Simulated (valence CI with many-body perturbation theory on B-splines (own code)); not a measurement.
**Questions on Sg⁷²⁺**

Computed by configuration interaction combined with many-body perturbation theory (CI+MBPT): six valence electrons over a frozen Dirac-Fock core [Ar] 3d10, a basis of 9 s, 9 p, 8 d, 6 f, 3 g, 1 h functions for each j, with the one-electron correlation potential Σ1 (screened to all orders), the two-electron term Σ2, the three-electron term Σ3, Breit, model QED; selected single and double excitations, second order for the rest, scaled by the run's own slope (own B-spline code, finite nucleus).

The last digits are not significant, and no measured levels were compared; by estimate large intervals hold to a few tenths of a per cent, small ones and those within an open d or f shell to about a per cent. Among the levels kept, up to 700 cm⁻¹ of a level comes from second order outside the variational space, and about a tenth of that is noise between levels of different J, which matters for small intervals.

Levels are named by their leading jj configuration (3d3/2^4 stands for four electrons in 3d with j = 3/2), which in mixed levels can hold well under half, so a name can repeat and another be missing.

Rates and lifetimes use the calculated energies. Strong lines usually hold to 10 to 20 %, long lifetimes can be off by a factor of two.

What is the ground level?

(4s^2 4p1/2^2 4p3/2^2) J=2, composition 67 % 4s²4p⁴ ³P + 32 % 4s²4p⁴ ¹D, g = 1.325.

What is the ionisation energy?

5592.7 eV; NIST lists 5590 ± 70 eV (theoretical).

Name the longest-lived excited levels whose lifetime is computed, and their main decay.

(4s^2 4p1/2^2 4p3/2 4d3/2) J=0 at 279.50 eV lives 13.3 s, mostly by E2 to (4s^2 4p1/2^2 4p3/2 4d3/2) J=2; (4s^2 4p1/2^2 4p3/2^2) J=0 at 14.85 eV lives 86.4 ms, mostly by E2 to (4s^2 4p1/2^2 4p3/2^2) J=2; (4s^2 4p1/2^2 4p3/2 4d5/2) J=4 at 404.87 eV lives 89.5 ns, mostly by M1 to (4s^2 4p1/2^2 4p3/2 4d3/2) J=3.

How well does LS coupling describe the low levels?

Among the lowest 20 levels the leading LS term, summed over configurations, holds 46 % on average. For single configurations the figures are 45 % in LS and 96 % in jj coupling. Terms mix most in the J = 2 level at 697.20 eV, where the leading one holds 22 %.

Among levels below 992.91 eV, which E1 lines absorb most strongly from the ground level?

to (4s^2 4p1/2 4p3/2^2 4d3/2) J=3 at 1.267 nm, f = 0.782; to (4s^2 4p1/2 4p3/2^2 4d3/2) J=2 at 1.264 nm, f = 0.619; to (4s^2 4p1/2^2 4p3/2 4d5/2) J=3 at 2.888 nm, f = 0.493.

The calculation behind this needed 17 min of wall time on one thread of Intel Xeon at 2.3 GHz. The host was shared with other jobs.
